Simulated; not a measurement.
Reactions of `[OH][GeH]([Cl])[Cl]`.

Gas-phase electronic energies from the program, PBE0-D4/def2-TZVP geometries. CCSD(T)/CBS is the MP2 limit (def2-TZVPP, def2-QZVPP) plus CCSD(T) − MP2 in def2-TZVPP, frozen cores. This one scheme is used for every species, atoms too. DFT in def2-TZVPP. Open shells (•) are unrestricted, without spin–orbit coupling. Spin–orbit coupling would lower the free atoms: a little for Cl, O; clearly for Ge. Bonds to Ge, Se are less sure, by a few kJ/mol each and by 10 to 20 or more in all where they break to atoms, as the def2 sets lack core-valence functions. Scalar relativity is left out up to krypton. Each species was taken in one conformer, which may not be the lowest.

```tsv
reaction	CCSD(T)/CBS(def2) (kcal/mol)
`[OH][GeH]([Cl])[Cl]` → HCl + `[OH][Ge][Cl]`	25.7
`[OH][GeH]([Cl])[Cl]` + H₂Se → `[Cl][GeH]([Cl])[SeH]` + H₂O	-5.3
`[OH][GeH]([Cl])[Cl]` → `[OH][Ge]([Cl])[Cl]`• + H•	?
`[OH][GeH]([Cl])[Cl]` + CH₃NH₂ → `C[NH][GeH]([Cl])[Cl]` + H₂O	2.8
`[OH][GeH]([Cl])[Cl]` + `CCl` → `[OH][GeH]([Cl])[CH2]Cl` + HCl	21.0
`[OH][GeH]([Cl])[Cl]` + CH₃NH₂ → `C[NH][GeH]([OH])[Cl]` + HCl	?
`[OH][GeH]([Cl])[Cl]` + H₂ → `[Cl][GeH2][Cl]` + H₂O	4.7
`[OH][GeH]([Cl])[Cl]` + `[CH3]`• → `[OH][Ge]([Cl])[Cl]`• + CH₄	?
`[OH][GeH]([Cl])[Cl]` → 2 Cl• + Ge• + 2 H• + O•	447.1
`[OH][GeH]([Cl])[Cl]` → Cl₂ + `[OH][GeH]`	103.5
```

Q: Fill in the missing values. (An estimate is asked.)

A: Computed: `[OH][GeH]([Cl])[Cl]` → `[OH][Ge]([Cl])[Cl]`• + H•: +89.6 kcal/mol; `[OH][GeH]([Cl])[Cl]` + CH₃NH₂ → `C[NH][GeH]([OH])[Cl]` + HCl: +12.3 kcal/mol; `[OH][GeH]([Cl])[Cl]` + `[CH3]`• → `[OH][Ge]([Cl])[Cl]`• + CH₄: -23.3 kcal/mol.

Largest T1 diagnostic: 0.016, for `[OH][GeH]`.

Wall times of runs on species here (2 to 11 atoms): PBE0-D4/def2-TZVPP single point (18 runs), 0.05 to 8 s each; PBE0-D4/def2-TZVP vibrational analysis (16 runs), 0.15 s to 6 min each. They ran on 2 to 4 threads of various AMD EPYC and Arm Neoverse processors (where recorded). Some hosts were shared, so the times are rough. The program was a development build.
